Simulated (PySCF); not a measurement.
Isomers of C3H10BN. Level of theory: PBE0-D3(BJ)/def2-SVP geometry optimisation, gas phase in PySCF. One conformer each; no zero-point energy, no entropy. No frequencies were run at this level. Point groups hold within 0.08 Å.

Question: Order them by energy at this level, lowest first, and give relative energies in kJ/mol.
A. `[BH2:1][NH:2][CH2:3][CH2:4][CH3:5]` with B1–N2–C3–C4 -113°, N2–C3–C4–C5 -179°
B. `[CH3:1][BH:2][NH:3][CH2:4][CH3:5]` with C1–B2–N3–C4 179°, B2–N3–C4–C5 -116°
C. `CNB(C)C`
D. `[CH2:1]=[CH:2][BH2-:3][NH2+:4][CH3:5]` with C1–C2–B3–N4 0°, C2–B3–N4–C5 179°
E. `[CH3:1][CH2:2][BH:3][NH:4][CH3:5]` with C1–C2–B3–N4 -128°, C2–B3–N4–C5 -179°
F. `[BH2:1][NH:2][CH:3]([CH3:4])[CH3:5]` with B1–N2–C3–C4 117°

Answer: C (0.0), B (30.3), E (49.4), F (65.7), A (74.8), D (206.4).

Neighbours about 10 kJ/mol apart or less (BNC(C)C and BNCCC) can change places with a better method, another conformer or zero-point energy.

```csv
SMILES,E (Eh),E rel (kJ/mol),dipole (D),point group,"A, B, C (MHz)"
CNB(C)C,-199.61383,0.0,1.44,–,"7122, 3463, 2436"
CBNCC,-199.60230,30.3,1.72,C1,"16290, 2074, 2018"
CCBNC,-199.59501,49.4,1.83,C1,"17980, 1959, 1907"
BNC(C)C,-199.58882,65.7,2.25,Cs,"7519, 3611, 2782"
BNCCC,-199.58533,74.8,2.28,C1,"17526, 2156, 2140"
C=C[BH2-][NH2+]C,-199.53522,206.4,4.94,Cs,"12472, 2503, 2174"
```

Run times: 6 timed runs behind this (PBE0-D3(BJ)/def2-SVP geometry optimisation; inputs of 15 atoms) took 25 to 59 s of wall time each (median 43 s), on one thread of Arm Neoverse V1 or Arm Neoverse V2. The hosts were shared, so the times are rough.
